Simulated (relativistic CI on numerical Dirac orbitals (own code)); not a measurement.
# Inner-shell lines of Fe³⁺

Computed by Dirac-Coulomb-Breit CI, orbitals from a KLI potential per configuration, model QED (radiative potential, 1s self-energy scaled to tabulated hydrogen-like ionisation energies), unscaled Slater integrals (own radial code, finite nucleus).

Configurations in the expansion (outside the closed core 2s2 2p6 3s2 3p6): 1s2.3d5, 1s.3d5.4p. Levels of other configurations are missing.

The table holds the strongest lines. The upper levels have an inner-shell vacancy. Auger decay, open to those above the ionisation limit, is not computed, and radiative decays to configurations outside the model are missing too. Absolute energies can be off by a few tenths of a per cent, and with unscaled integrals term splittings come out 10 to 25 % too wide, so close lines can change order. LS names give the leading component, which can be well under half, for lower levels too. Brackets number the levels in order of energy.

```
E (eV)                     Upper                 Lower   A (s⁻¹)  gA (s⁻¹)
7134.0    1s.3d5.4p 6P°_7/2 [43]    1s2.3d5 6S_5/2 [1]  2.62e+12  2.09e+13
7134.4    1s.3d5.4p 4G°_9/2 [58]    1s2.3d5 4G_9/2 [3]  2.33e+12  2.33e+13
7134.4   1s.3d5.4p 4G°_11/2 [60]   1s2.3d5 4G_11/2 [2]  2.67e+12  3.20e+13
7134.6    1s.3d5.4p 4H°_9/2 [67]    1s2.3d5 4G_7/2 [4]  2.22e+12  2.22e+13
7134.7   1s.3d5.4p 4H°_11/2 [69]    1s2.3d5 4G_9/2 [3]  2.26e+12  2.71e+13
7134.7   1s.3d5.4p 4H°_13/2 [71]   1s2.3d5 4G_11/2 [2]  2.23e+12  3.13e+13
7135.0  1s.3d5.4p 2I°_11/2 [174]  1s2.3d5 2I_11/2 [14]  1.70e+12  2.04e+13
7135.1    1s.3d5.4p 6P°_7/2 [45]    1s2.3d5 6S_5/2 [1]  2.48e+12  1.99e+13
7135.1  1s.3d5.4p 2I°_13/2 [176]  1s2.3d5 2I_13/2 [13]  2.25e+12  3.14e+13
7135.1   1s.3d5.4p 4H°_13/2 [89]   1s2.3d5 4G_11/2 [2]  2.74e+12  3.83e+13
7135.2    1s.3d5.4p 4F°_9/2 [95]   1s2.3d5 4G_11/2 [2]  2.82e+12  2.82e+13
7135.2  1s.3d5.4p 2K°_15/2 [179]  1s2.3d5 2I_13/2 [13]  3.70e+12  5.93e+13
7135.2   1s.3d5.4p 4H°_11/2 [98]    1s2.3d5 4G_9/2 [3]  2.38e+12  2.85e+13
7135.2   1s.3d5.4p 4H°_9/2 [101]    1s2.3d5 4G_7/2 [4]  2.43e+12  2.43e+13
7135.3   1s.3d5.4p 4H°_7/2 [102]    1s2.3d5 4G_5/2 [5]  2.54e+12  2.03e+13
7135.3  1s.3d5.4p 2K°_13/2 [186]  1s2.3d5 2I_11/2 [14]  3.15e+12  4.41e+13
7135.3  1s.3d5.4p 2I°_13/2 [284]  1s2.3d5 2H_11/2 [24]  1.60e+12  2.24e+13
7135.4   1s.3d5.4p 4F°_9/2 [157]    1s2.3d5 4D_7/2 [9]  2.18e+12  2.18e+13
7135.4  1s.3d5.4p 2H°_11/2 [190]  1s2.3d5 2I_13/2 [13]  4.32e+12  5.18e+13
7135.4   1s.3d5.4p 2H°_9/2 [191]  1s2.3d5 2I_11/2 [14]  4.28e+12  4.28e+13
7135.5  1s.3d5.4p 2I°_13/2 [294]  1s2.3d5 2H_11/2 [24]  3.06e+12  4.29e+13
7135.5   1s.3d5.4p 2F°_7/2 [343]   1s2.3d5 2F_7/2 [27]  2.48e+12  1.98e+13
7135.6  1s.3d5.4p 2I°_11/2 [300]   1s2.3d5 2H_9/2 [23]  2.83e+12  3.40e+13
7135.8  1s.3d5.4p 4G°_11/2 [124]   1s2.3d5 4G_11/2 [2]  2.07e+12  2.48e+13
7135.8  1s.3d5.4p 2I°_13/2 [199]  1s2.3d5 2I_13/2 [13]  1.77e+12  2.47e+13
7135.9  1s.3d5.4p 2H°_11/2 [331]   1s2.3d5 2G_9/2 [26]  1.98e+12  2.38e+13
7135.9   1s.3d5.4p 2D°_5/2 [355]   1s2.3d5 2F_7/2 [27]  3.39e+12  2.03e+13
7135.9  1s.3d5.4p 2H°_11/2 [404]   1s2.3d5 2G_9/2 [33]  2.60e+12  3.12e+13
7135.9   1s.3d5.4p 2F°_7/2 [379]   1s2.3d5 2D_5/2 [30]  3.83e+12  3.07e+13
7136.0  1s.3d5.4p 2H°_11/2 [327]  1s2.3d5 2H_11/2 [24]  1.80e+12  2.16e+13
7136.2  1s.3d5.4p 2H°_11/2 [408]   1s2.3d5 2G_9/2 [33]  2.08e+12  2.49e+13
7136.2   1s.3d5.4p 2D°_5/2 [426]   1s2.3d5 2P_3/2 [35]  4.28e+12  2.57e+13
7136.3   1s.3d5.4p 2H°_9/2 [409]   1s2.3d5 2G_7/2 [32]  2.25e+12  2.25e+13
7136.3   1s.3d5.4p 2G°_9/2 [410]   1s2.3d5 2G_9/2 [33]  2.80e+12  2.80e+13
7136.5   1s.3d5.4p 2F°_7/2 [440]   1s2.3d5 2D_5/2 [37]  2.57e+12  2.06e+13
```

Cost: the calculation behind this took 0.41 s (wall time) on one thread (processor not recorded).
